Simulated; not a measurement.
These are the eigenvalues of the occupied orbitals of an atom or ion with whole-number occupations (Ry). Method: Dirac Kohn-Sham, PBE, spin-unpolarised, spherical densities, finite nucleus; Fermi nuclear charge, rms radius of each element as measured or else 0.836 A^(1/3) + 0.57 fm; computed with a radial shooting solver on a logarithmic mesh with Libxc functionals.

orbital  eigenvalue
1s1/2     -10738.92
2s1/2     -2639.061
2p1/2     -2596.883
2p3/2     -2189.784

Which element is it, and in what charge state? The configuration may be excited. Open shells, if any, fill j = l - 1/2 first.

Answer. Z = 98, californium, charge +90: Cf90+ in [He] 2s2 2p4. The list shows which subshells hold electrons but not how many an open one holds; the 1s level, -5369.5 hartree, gives Z - s = 103.6 by -(Z - s)^2/2, which with screening and relativity narrows Z to a few neighbours, and the depths of the outer levels then fix element, charge and occupations together.

Time and hardware: the run behind this needed 0.03 s of wall time on one thread (processor not recorded).
